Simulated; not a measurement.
Species: Fr V. Configuration: [Hg] 6p3.

Calculated with a radial shooting solver on a logarithmic mesh with Libxc functionals: Dirac Kohn-Sham, PBE, spin-unpolarised, spherical densities, finite nucleus; open shells fill j = l - 1/2 first; Fermi nuclear charge, rms radius 5.6951 fm.

Energy parts (eV):
| part | energy |
|---|---|
| total | -661642.16 |
| kinetic | 787690.58 |
| electron-nucleus | -1685133.10 |
| Hartree | 247544.54 |
| exchange-correlation | -11744.18 |

Orbitals (lengths in bohr, moments of r in powers of bohr; r(max) is where P^2 peaks):
orbital  occ.  eigenvalue (eV)       <r^4>    r(max)
1s1/2       2        -101141.1   2.628e-07  0.008954
2s1/2       2        -18518.36  0.00003665   0.05277
2p1/2       2        -17836.99  0.00002126   0.03816
2p3/2       4        -14928.21  0.00003694   0.04646
3s1/2       2        -4597.279    0.001311    0.1486
3p1/2       2        -4285.386    0.001122    0.1380
3p3/2       4        -3625.377    0.001681    0.1546
3d3/2       4        -3116.895    0.001082    0.1195
3d5/2       6        -2979.337    0.001217    0.1239
4s1/2       2        -1142.214     0.02756    0.3322
4p1/2       2        -1003.695     0.02851    0.3287
4p3/2       4        -836.7231     0.04154    0.3617
4d3/2       4        -612.0521     0.04553    0.3509
4d5/2       6        -580.9768     0.05071    0.3606
4f5/2       6        -287.2984     0.06253    0.3121
4f7/2       8        -279.6758     0.06606    0.3165
5s1/2       2        -260.2182      0.5616    0.7051
5p1/2       2        -209.2671      0.7061    0.7311
5p3/2       4        -173.4348       1.050    0.8041
5d3/2       4         -99.5993       2.089    0.8922
5d5/2       6         -94.5782       2.362    0.9179
5f5/2       0         -26.6777       34.22     1.440
5f7/2       0         -26.3382       36.32     1.470
6s1/2       2         -65.1653       14.19     1.553
6p1/2       2         -51.1839       22.41     1.711
6p3/2       1         -45.2586       32.67     1.891
6d3/2       0         -28.1095       97.82     2.438
6d5/2       0         -27.4503       106.8     2.504
7s1/2       0         -26.3054       233.0     3.324
7p1/2       0         -21.8692       366.3     3.722

The highest occupied level is 6p3/2 at -45.259 eV. The density falls to 0.001 e/bohr^3 at r = 3.52 bohr. The electron density at the nucleus is 4.087e+06 e/bohr^3. Summed over all electrons, <r^2> = 43.30 bohr^2, which gives a Langevin (diamagnetic) susceptibility term of -34.3 x 10^-6 cm^3/mol.

The calculation behind this took 0.15 s of wall time on one thread (processor not recorded).
